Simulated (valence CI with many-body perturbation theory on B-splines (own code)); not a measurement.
Results of a calculation; reference values are marked as such.
## Hs⁴⁺: input, log and results

Method: configuration interaction combined with many-body perturbation theory (CI+MBPT): four valence electrons over a frozen Dirac-Fock core [Rn] 5f14, a basis of 6 s, 6 p, 5 d, 5 f, 1 g functions for each j, with the one-electron correlation potential Σ1 (screened to all orders), the two-electron term Σ2, the three-electron term Σ3, Breit, model QED; selected single and double excitations, second order for the rest, scaled by the run's own slope (own B-spline code, finite nucleus).

Command, and the settings that its task file holds:

```sh
python run_cv.py task.json out
```

```
atom Hs  Z=108  mass_number=269  rms_radius_fm=5.9666
core [Rn] 5f14
valence 6d4
avg = 1
basis = S
breit = 1
cap = 10000
capref = 1200
cscale = 1
de = 0.0
dress = 0
eps = 2e-08
extrap = 1
h = 0.27
hh = 1
l2 = 3
lcore = 6
maxit = 60
n2 = 5
natural = 1
nlev = 21
nno = [3, 3, 3, 3, 1]
nroot = 26
nsp = [3, 3, 2, 2, 0]
pt2 = 1
qed = 1
rpa = 1
s1 = 1
s2 = 3
s3 = 1
screen = 1
tol = 2e-05
whole = 1
```

It took 97 s on 1 thread of Intel(R) Xeon(R) Platinum 8375C CPU @ 2.90GHz (Ice Lake), on a shared host.

Log. The first blocks belong to the next ion, which gives the ionisation energy. Fields: 2J, parity (1 odd), roots, reference size, generating configurations, candidates as configurations/state functions, variational space P, stored matrix elements, Davidson steps; e2 is the range of second-order energies in hartree. The first line gives the box (bohr), its intervals, the orbitals and the steps of their self-consistent field. Window is the range of levels sought, series limit the energy at which the first omitted orbital would enter, core excitation an estimate of the first excitation out of the core, left out the lowest levels not solved, and shifts from estimates the range by which levels moved from their first estimate, all in cm⁻¹.

```
rmax 15.8 intervals 63 orbitals 40 references ['6d4', '6d3 7s', '6d2 7s2', '6d3 7p', '6d2 7s 7p'] scf 7 t 1.9
2J=3 par=0 roots 2 ref 36 generators 11 cand 1825/4132 P 430/1000 nnz 0 it 0
2J=3 par=0 roots 2 ref 36 generators 23 cand 3460/7848 P 891/2102 nnz 0 it 6
   second order: generators 40 cand 4113/8910 e2 -0.00001 -0.00001
reference levels 499, estimated 44, window 59995 1/cm; series limit 313510, core excitation 292631
2J=0 par=0 roots 3 ref 21 generators 15 cand 3352/7515 P 1559/2704 nnz 9.7e+05 it 4
2J=0 par=0 roots 3 ref 21 generators 38 cand 9535/21674 P 2185/3999 nnz 1.6e+06 it 5
   second order: generators 69 cand 13977/29468 e2 -0.00005 -0.00001
2J=2 par=0 roots 5 ref 44 generators 21 cand 6296/34561 P 816/3556 nnz 2.5e+06 it 4
2J=2 par=0 roots 5 ref 44 generators 51 cand 12304/66683 P 2068/9054 nnz 1e+07 it 6
   second order: generators 89 cand 14039/73222 e2 -0.00005 -0.00002
2J=4 par=0 roots 7 ref 64 generators 19 cand 4685/33633 P 644/3580 nnz 2.6e+06 it 6
2J=4 par=0 roots 7 ref 64 generators 56 cand 11627/89187 P 1740/9999 nnz 1.5e+07 it 10
   second order: generators 101 cand 15369/109959 e2 -0.00013 -0.00005
2J=8 par=0 roots 6 ref 50 generators 19 cand 5683/45430 P 595/3560 nnz 2.9e+06 it 5
2J=8 par=0 roots 6 ref 50 generators 54 cand 11686/101369 P 1659/9997 nnz 1.5e+07 it 8
   second order: generators 85 cand 14112/116367 e2 -0.00011 -0.00005
2J=6 par=0 roots 6 ref 58 generators 19 cand 6261/49638 P 547/3547 nnz 2.8e+06 it 5
2J=6 par=0 roots 6 ref 58 generators 50 cand 12223/107347 P 1474/9990 nnz 1.6e+07 it 11
   second order: generators 87 cand 16119/132639 e2 -0.00016 -0.00007
2J=10 par=0 roots 3 ref 29 generators 13 cand 4737/33780 P 653/3535 nnz 2.7e+06 it 4
2J=10 par=0 roots 3 ref 29 generators 38 cand 9961/74301 P 1737/9501 nnz 1.2e+07 it 7
   second order: generators 66 cand 12904/96319 e2 -0.00005 -0.00004
2J=12 par=0 roots 2 ref 15 generators 12 cand 4372/26192 P 762/3521 nnz 3.1e+06 it 4
2J=12 par=0 roots 2 ref 15 generators 26 cand 6951/47620 P 1307/5947 nnz 5.3e+06 it 5
   second order: generators 40 cand 9703/68515 e2 -0.00006 -0.00005
left out: unestimated 85106, estimated 68473, shifts from estimates -26 to 0
operators 12.4
```

The Davidson iterations converged. The settings are bad on purpose, so the numbers may not be properties of the ion.

No measured spectrum was set against this ion. As an estimate, terms of the open shell hold to 2 to 4 % of their energy, and close levels can change places; different configurations can be misplaced against each other by 1,000 to 8,000 cm⁻¹. Only levels of the ground parity were solved; by the run's estimate the other parity begins above the list, which can be wrong where configurations are misplaced.

| Property | Result |
| --- | --- |
| Valence energy | -10.71582 hartree |
| Ionisation energy | 53.548 eV (NIST: 51.2 ± 0.5 eV (semi-empirical)) |
| Reference configurations for the orbitals | 6d4, 6d3 7s, 6d2 7s2, 6d3 7p, 6d2 7s 7p |
| Radial orbitals | 40 |
| Box radius | 15.75 bohr |
| Largest variational space | 9999 |
| Lowest levels | (6d3/2^4) J=0 0.0, (6d3/2^3 6d5/2) J=1 13226, (6d3/2^3 6d5/2) J=2 21005, (6d3/2^3 6d5/2) J=4 24603, (6d3/2^3 6d5/2) J=3 25086, (6d3/2^2 6d5/2^2) J=0 35163, (6d3/2^3 7s) J=1 36392, (6d3/2^2 6d5/2^2) J=2 [a] 36684, (6d3/2^2 6d5/2^2) J=4 [a] 37656, (6d3/2^2 6d5/2^2) J=3 [a] 38857, (6d3/2^3 7s) J=2 40354, (6d3/2^2 6d5/2^2) J=1 43030, (6d3/2^2 6d5/2^2) J=5 43293, (6d3/2^2 6d5/2^2) J=6 46653 cm⁻¹ |

Levels are named by their leading jj configuration (3d3/2^4 stands for four electrons in 3d with j = 3/2), which in mixed levels can hold well under half, so a name can repeat and another be missing. Letters in brackets count levels of one name in rising energy.
